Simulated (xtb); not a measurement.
B(Cl)2(Et) (C2H5BCl2), SMILES ClB(CC)Cl. All values are semi-empirical tight-binding results from xtb (GFN2-xTB unless named), good for trends rather than for accurate numbers. The structure is a stationary point at GFN2-xTB. Other conformers were not sampled.

```yaml
point_group_as_xtb_finds_it: Cs
orbital_gap: 4.37 eV
dipole_moment: 1.85 D
zero_point_energy: 44.1 kcal/mol
G − E(el) at 298.15 K (modified RRHO): 24.4 kcal/mol
static polarisability (D4 model): 64.0 bohr³
solvation energy, GFN2-xTB/ALPB(water): -1.9 kcal/mol
solvation energy, GFN2-xTB/ALPB(octanol): -4.5 kcal/mol
```
